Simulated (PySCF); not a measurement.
H$_{3}$O$_{4}$Si, charge -1, singlet, at a GFN2-xTB geometry (a state made from the parent by changing its charge), with bond 8-5 at 2.0 times its length; PySCF with PBE0/6-31G**.

Here is a job for PySCF.
```python
from pyscf import gto, scf, dft

mol = gto.M(
    atom='''
O    -1.314586    0.857059    0.599345
Si   -0.107709    0.070222    0.049106
O    -0.462393   -1.270239   -0.906342
O     0.954741    0.925716   -0.938238
O     0.938783   -0.588517    1.192101
H    -1.077938   -1.023658   -1.587648
H     1.211955    1.733247   -0.507416
H    -0.055674   -1.581161    2.473199
''',
    basis='6-31g**',
    charge=-1,
    spin=0,
    verbose=4,
)

mf = dft.RKS(mol)
mf.xc = 'pbe0'
mf.diis = False
mf.damp = 0.3
mf.diis_start_cycle = 200
mf.max_cycle = 150
mf.kernel()
```

The log (banner, timings and long lists left out):

```
PySCF version 2.14.0

[INPUT] verbose = 4
[INPUT] num. atoms = 8
[INPUT] num. electrons = 50
[INPUT] charge = -1
[INPUT] spin (= nelec alpha-beta = 2S) = 0
[INPUT] symmetry False subgroup None
[INPUT] Mole.unit = angstrom
[INPUT] Symbol           X                Y                Z      unit          X                Y                Z       unit  Magmom
[...]
nuclear repulsion = 252.52240829948
number of shells = 41
number of NR pGTOs = 180
number of NR cGTOs = 89
basis = 6-31g**
ecp = {}

******** <class 'pyscf.dft.rks.RKS'> ********
method = RKS
initial guess = minao
damping factor = 0.3
level_shift factor = 0
DIIS disabled
SCF conv_tol = 1e-09
SCF conv_tol_grad = None
SCF max_cycles = 150
direct_scf = True
direct_scf_tol = 1e-13
XC library pyscf.dft.libxc version 7.1.2
    S. Lehtola, C. Steigemann, M. J. T. Oliveira, and M. A. L. Marques,  SoftwareX 7, 1–5 (2018)
XC functionals = pbe0
    C. Adamo and V. Barone,  J. Chem. Phys. 110, 6158 (1999)
    M. Ernzerhof and G. E. Scuseria,  J. Chem. Phys. 110, 5029 (1999)
radial grids:
    Treutler-Ahlrichs [JCP 102, 346 (1995); DOI:10.1063/1.469408] (M4) radial grids

becke partition: Becke, JCP 88, 2547 (1988); DOI:10.1063/1.454033
pruning grids: <function nwchem_prune>
grids dens level: 3
symmetrized grids: False
atomic radii adjust function: <function treutler_atomic_radii_adjust>
small_rho_cutoff = 0
Set gradient conv threshold to 3.16228e-05
Initial guess from minao.
tot grids = 104936
init E= -592.002028957487
[...]
cycle= 1 E= -591.178599358457  delta_E= 0.823  |g|= 1.55  |ddm|= 2.75
[...]
cycle= 2 E= -591.000064323683  delta_E= 0.179  |g|= 1.66  |ddm|= 2.57
[...]
cycle= 3 E= -590.940527128586  delta_E= 0.0595  |g|= 1.83  |ddm|= 2.62
[...]
cycle= 4 E= -590.634984227358  delta_E= 0.306  |g|= 2.04  |ddm|= 2.87
[...]
cycle= 5 E= -590.593875133837  delta_E= 0.0411  |g|= 2.21  |ddm|= 3.02
[...]
cycle= 6 E= -590.154409407807  delta_E= 0.439  |g|= 2.39  |ddm|= 3.32
[...]
cycle= 7 E= -590.28879162956  delta_E= -0.134  |g|= 2.47  |ddm|= 3.43
[...]
cycle= 8 E= -589.536484891813  delta_E= 0.752  |g|= 2.74  |ddm|= 3.92
[...]
cycle= 9 E= -589.865056818963  delta_E= -0.329  |g|= 2.78  |ddm|= 4.08
[...]
cycle= 10 E= -587.60894250754  delta_E= 2.26  |g|= 3.28  |ddm|= 5.98
[...]
cycle= 11 E= -585.455523008322  delta_E= 2.15  |g|= 4.79  |ddm|=  6.7
[...]
cycle= 12 E= -576.257071797199  delta_E=  9.2  |g|= 5.56  |ddm|= 9.43
[...]
cycle= 13 E= -543.330200112604  delta_E= 32.9  |g|= 10.8  |ddm|= 16.5
[...]
cycle= 14 E= -555.619740611315  delta_E= -12.3  |g|= 7.53  |ddm|= 17.5
[...]
cycle= 15 E= -538.362852272379  delta_E= 17.3  |g|= 9.74  |ddm|= 17.9
[...]
cycle= 16 E= -537.89191304104  delta_E= 0.471  |g|= 9.97  |ddm|= 19.1
[...]
cycle= 17 E= -531.96527390907  delta_E= 5.93  |g|=  9.4  |ddm|= 17.9
[...]
cycle= 18 E= -521.332060858053  delta_E= 10.6  |g|= 8.77  |ddm|= 19.7
[...]
cycle= 19 E= -523.255997980795  delta_E= -1.92  |g|=  8.9  |ddm|= 19.4
[...]
cycle= 20 E= -522.200613425192  delta_E= 1.06  |g|= 8.73  |ddm|= 18.7
[...]
cycle= 21 E= -523.949795273052  delta_E= -1.75  |g|=  8.7  |ddm|= 18.9
[...]
cycle= 22 E= -522.05239979084  delta_E=  1.9  |g|=  8.7  |ddm|= 18.9
[...]
cycle= 23 E= -523.950403555809  delta_E= -1.9  |g|= 8.72  |ddm|= 18.8
[...]
cycle= 24 E= -522.087020382313  delta_E= 1.86  |g|= 8.71  |ddm|= 18.8
[...]
cycle= 25 E= -523.952699923323  delta_E= -1.87  |g|= 8.71  |ddm|= 18.8
[...]
cycle= 26 E= -522.086985856405  delta_E= 1.87  |g|= 8.71  |ddm|= 18.8
[...]
cycle= 27 E= -523.951009020602  delta_E= -1.86  |g|= 8.72  |ddm|= 18.8
[...]
cycle= 28 E= -522.088151562812  delta_E= 1.86  |g|= 8.71  |ddm|= 18.8
[...]
cycle= 29 E= -523.951271848569  delta_E= -1.86  |g|= 8.72  |ddm|= 18.8
[...]
cycle= 30 E= -522.088340753672  delta_E= 1.86  |g|= 8.71  |ddm|= 18.8
[...]
cycle= 31 E= -523.951182579486  delta_E= -1.86  |g|= 8.72  |ddm|= 18.8
[...]
cycle= 32 E= -522.088461468136  delta_E= 1.86  |g|= 8.71  |ddm|= 18.8
[...]
cycle= 33 E= -523.951190817157  delta_E= -1.86  |g|= 8.72  |ddm|= 18.8
[...]
cycle= 34 E= -522.088498205071  delta_E= 1.86  |g|= 8.71  |ddm|= 18.8
[...]
cycle= 35 E= -523.95118627595  delta_E= -1.86  |g|= 8.72  |ddm|= 18.8
[...]
cycle= 36 E= -522.088514019605  delta_E= 1.86  |g|= 8.71  |ddm|= 18.8
[...]
cycle= 37 E= -523.951186646597  delta_E= -1.86  |g|= 8.72  |ddm|= 18.8
[...]
cycle= 38 E= -522.088519669498  delta_E= 1.86  |g|= 8.71  |ddm|= 18.8
[...]
cycle= 39 E= -523.951186382813  delta_E= -1.86  |g|= 8.72  |ddm|= 18.8
[...]
cycle= 40 E= -522.088521937519  delta_E= 1.86  |g|= 8.71  |ddm|= 18.8
[...]
cycle= 41 E= -523.951186404159  delta_E= -1.86  |g|= 8.72  |ddm|= 18.8
[...]
cycle= 42 E= -522.088522780363  delta_E= 1.86  |g|= 8.71  |ddm|= 18.8
[...]
cycle= 43 E= -523.951186387383  delta_E= -1.86  |g|= 8.72  |ddm|= 18.8
[...]
cycle= 44 E= -522.088523110843  delta_E= 1.86  |g|= 8.71  |ddm|= 18.8
[...]
cycle= 45 E= -523.951186389156  delta_E= -1.86  |g|= 8.72  |ddm|= 18.8
[...]
cycle= 46 E= -522.088523235662  delta_E= 1.86  |g|= 8.71  |ddm|= 18.8
[...]
cycle= 47 E= -523.951186387998  delta_E= -1.86  |g|= 8.72  |ddm|= 18.8
[...]
cycle= 48 E= -522.088523284099  delta_E= 1.86  |g|= 8.71  |ddm|= 18.8
[...]
cycle= 49 E= -523.95118638818  delta_E= -1.86  |g|= 8.72  |ddm|= 18.8
[...]
cycle= 50 E= -522.088523302534  delta_E= 1.86  |g|= 8.71  |ddm|= 18.8
[...]
cycle= 51 E= -523.951186388098  delta_E= -1.86  |g|= 8.72  |ddm|= 18.8
[...]
cycle= 52 E= -522.088523309659  delta_E= 1.86  |g|= 8.71  |ddm|= 18.8
[...]
cycle= 53 E= -523.951186388111  delta_E= -1.86  |g|= 8.72  |ddm|= 18.8
[...]
cycle= 54 E= -522.088523312374  delta_E= 1.86  |g|= 8.71  |ddm|= 18.8
[...]
cycle= 55 E= -523.951186388116  delta_E= -1.86  |g|= 8.72  |ddm|= 18.8
[...]
cycle= 56 E= -522.088523313423  delta_E= 1.86  |g|= 8.71  |ddm|= 18.8
[...]
cycle= 57 E= -523.951186388111  delta_E= -1.86  |g|= 8.72  |ddm|= 18.8
[...]
cycle= 58 E= -522.088523313823  delta_E= 1.86  |g|= 8.71  |ddm|= 18.8
[...]
cycle= 59 E= -523.95118638812  delta_E= -1.86  |g|= 8.72  |ddm|= 18.8
[...]
[...]
[...]
cycle= 74 E= -522.088523314074  delta_E= 1.86  |g|= 8.71  |ddm|= 18.8
[...]
cycle= 75 E= -523.951186388122  delta_E= -1.86  |g|= 8.72  |ddm|= 18.8
[...]
cycle= 76 E= -522.088523314078  delta_E= 1.86  |g|= 8.71  |ddm|= 18.8
[...]
cycle= 77 E= -523.951186388123  delta_E= -1.86  |g|= 8.72  |ddm|= 18.8
[...]
cycle= 78 E= -522.088523314079  delta_E= 1.86  |g|= 8.71  |ddm|= 18.8
[...]
cycle= 79 E= -523.951186388123  delta_E= -1.86  |g|= 8.72  |ddm|= 18.8
[...]
cycle= 80 E= -522.08852331408  delta_E= 1.86  |g|= 8.71  |ddm|= 18.8
[...]
cycle= 81 E= -523.951186388123  delta_E= -1.86  |g|= 8.72  |ddm|= 18.8
[...]
cycle= 82 E= -522.088523314078  delta_E= 1.86  |g|= 8.71  |ddm|= 18.8
[...]
cycle= 83 E= -523.95118638812  delta_E= -1.86  |g|= 8.72  |ddm|= 18.8
[...]
cycle= 84 E= -522.088523314078  delta_E= 1.86  |g|= 8.71  |ddm|= 18.8
[...]
cycle= 85 E= -523.951186388122  delta_E= -1.86  |g|= 8.72  |ddm|= 18.8
[...]
cycle= 86 E= -522.088523314074  delta_E= 1.86  |g|= 8.71  |ddm|= 18.8
[...]
cycle= 87 E= -523.951186388121  delta_E= -1.86  |g|= 8.72  |ddm|= 18.8
[...]
cycle= 88 E= -522.088523314079  delta_E= 1.86  |g|= 8.71  |ddm|= 18.8
[...]
cycle= 89 E= -523.951186388122  delta_E= -1.86  |g|= 8.72  |ddm|= 18.8
[...]
cycle= 90 E= -522.088523314078  delta_E= 1.86  |g|= 8.71  |ddm|= 18.8
[...]
cycle= 91 E= -523.951186388123  delta_E= -1.86  |g|= 8.72  |ddm|= 18.8
[...]
cycle= 92 E= -522.088523314077  delta_E= 1.86  |g|= 8.71  |ddm|= 18.8
[...]
cycle= 93 E= -523.951186388123  delta_E= -1.86  |g|= 8.72  |ddm|= 18.8
[...]
cycle= 94 E= -522.088523314079  delta_E= 1.86  |g|= 8.71  |ddm|= 18.8
[...]
cycle= 95 E= -523.951186388122  delta_E= -1.86  |g|= 8.72  |ddm|= 18.8
[...]
cycle= 96 E= -522.088523314079  delta_E= 1.86  |g|= 8.71  |ddm|= 18.8
[...]
cycle= 97 E= -523.951186388122  delta_E= -1.86  |g|= 8.72  |ddm|= 18.8
[...]
cycle= 98 E= -522.088523314077  delta_E= 1.86  |g|= 8.71  |ddm|= 18.8
[...]
cycle= 99 E= -523.951186388122  delta_E= -1.86  |g|= 8.72  |ddm|= 18.8
[...]
cycle= 100 E= -522.088523314075  delta_E= 1.86  |g|= 8.71  |ddm|= 18.8
[...]
cycle= 101 E= -523.95118638812  delta_E= -1.86  |g|= 8.72  |ddm|= 18.8
[...]
cycle= 102 E= -522.088523314075  delta_E= 1.86  |g|= 8.71  |ddm|= 18.8
[...]
cycle= 103 E= -523.95118638812  delta_E= -1.86  |g|= 8.72  |ddm|= 18.8
[...]
cycle= 104 E= -522.088523314075  delta_E= 1.86  |g|= 8.71  |ddm|= 18.8
[...]
cycle= 105 E= -523.95118638812  delta_E= -1.86  |g|= 8.72  |ddm|= 18.8
[...]
cycle= 106 E= -522.088523314075  delta_E= 1.86  |g|= 8.71  |ddm|= 18.8
[...]
cycle= 107 E= -523.951186388122  delta_E= -1.86  |g|= 8.72  |ddm|= 18.8
[...]
cycle= 108 E= -522.08852331408  delta_E= 1.86  |g|= 8.71  |ddm|= 18.8
[...]
cycle= 109 E= -523.951186388123  delta_E= -1.86  |g|= 8.72  |ddm|= 18.8
[...]
cycle= 110 E= -522.088523314077  delta_E= 1.86  |g|= 8.71  |ddm|= 18.8
[...]
cycle= 111 E= -523.95118638812  delta_E= -1.86  |g|= 8.72  |ddm|= 18.8
[...]
cycle= 112 E= -522.088523314079  delta_E= 1.86  |g|= 8.71  |ddm|= 18.8
[...]
cycle= 113 E= -523.95118638812  delta_E= -1.86  |g|= 8.72  |ddm|= 18.8
[...]
cycle= 114 E= -522.088523314076  delta_E= 1.86  |g|= 8.71  |ddm|= 18.8
[...]
cycle= 115 E= -523.951186388122  delta_E= -1.86  |g|= 8.72  |ddm|= 18.8
[...]
cycle= 116 E= -522.088523314079  delta_E= 1.86  |g|= 8.71  |ddm|= 18.8
[...]
cycle= 117 E= -523.951186388121  delta_E= -1.86  |g|= 8.72  |ddm|= 18.8
[...]
cycle= 118 E= -522.088523314078  delta_E= 1.86  |g|= 8.71  |ddm|= 18.8
[...]
cycle= 119 E= -523.951186388121  delta_E= -1.86  |g|= 8.72  |ddm|= 18.8
[...]
cycle= 120 E= -522.088523314072  delta_E= 1.86  |g|= 8.71  |ddm|= 18.8
[...]
cycle= 121 E= -523.951186388122  delta_E= -1.86  |g|= 8.72  |ddm|= 18.8
[...]
cycle= 122 E= -522.088523314078  delta_E= 1.86  |g|= 8.71  |ddm|= 18.8
[...]
cycle= 123 E= -523.951186388124  delta_E= -1.86  |g|= 8.72  |ddm|= 18.8
[...]
cycle= 124 E= -522.088523314076  delta_E= 1.86  |g|= 8.71  |ddm|= 18.8
[...]
cycle= 125 E= -523.951186388122  delta_E= -1.86  |g|= 8.72  |ddm|= 18.8
[...]
cycle= 126 E= -522.088523314073  delta_E= 1.86  |g|= 8.71  |ddm|= 18.8
[...]
cycle= 127 E= -523.951186388122  delta_E= -1.86  |g|= 8.72  |ddm|= 18.8
[...]
cycle= 128 E= -522.088523314076  delta_E= 1.86  |g|= 8.71  |ddm|= 18.8
[...]
cycle= 129 E= -523.951186388124  delta_E= -1.86  |g|= 8.72  |ddm|= 18.8
[...]
cycle= 130 E= -522.088523314076  delta_E= 1.86  |g|= 8.71  |ddm|= 18.8
[...]
cycle= 131 E= -523.951186388119  delta_E= -1.86  |g|= 8.72  |ddm|= 18.8
[...]
cycle= 132 E= -522.088523314079  delta_E= 1.86  |g|= 8.71  |ddm|= 18.8
[...]
cycle= 133 E= -523.951186388119  delta_E= -1.86  |g|= 8.72  |ddm|= 18.8
[...]
cycle= 134 E= -522.088523314078  delta_E= 1.86  |g|= 8.71  |ddm|= 18.8
[...]
cycle= 135 E= -523.95118638812  delta_E= -1.86  |g|= 8.72  |ddm|= 18.8
[...]
cycle= 136 E= -522.088523314076  delta_E= 1.86  |g|= 8.71  |ddm|= 18.8
[...]
cycle= 137 E= -523.951186388122  delta_E= -1.86  |g|= 8.72  |ddm|= 18.8
[...]
cycle= 138 E= -522.088523314074  delta_E= 1.86  |g|= 8.71  |ddm|= 18.8
[...]
cycle= 139 E= -523.951186388123  delta_E= -1.86  |g|= 8.72  |ddm|= 18.8
[...]
cycle= 140 E= -522.088523314077  delta_E= 1.86  |g|= 8.71  |ddm|= 18.8
[...]
cycle= 141 E= -523.951186388121  delta_E= -1.86  |g|= 8.72  |ddm|= 18.8
[...]
cycle= 142 E= -522.088523314075  delta_E= 1.86  |g|= 8.71  |ddm|= 18.8
[...]
cycle= 143 E= -523.951186388122  delta_E= -1.86  |g|= 8.72  |ddm|= 18.8
[...]
cycle= 144 E= -522.088523314077  delta_E= 1.86  |g|= 8.71  |ddm|= 18.8
[...]
cycle= 145 E= -523.951186388121  delta_E= -1.86  |g|= 8.72  |ddm|= 18.8
[...]
cycle= 146 E= -522.088523314076  delta_E= 1.86  |g|= 8.71  |ddm|= 18.8
[...]
cycle= 147 E= -523.951186388121  delta_E= -1.86  |g|= 8.72  |ddm|= 18.8
[...]
cycle= 148 E= -522.088523314079  delta_E= 1.86  |g|= 8.71  |ddm|= 18.8
[...]
cycle= 149 E= -523.951186388121  delta_E= -1.86  |g|= 8.72  |ddm|= 18.8
[...]
cycle= 150 E= -522.08852331408  delta_E= 1.86  |g|= 8.71  |ddm|= 18.8
SCF not converged.
SCF energy = -522.08852331408
```

The run did not converge; its last values are not results.
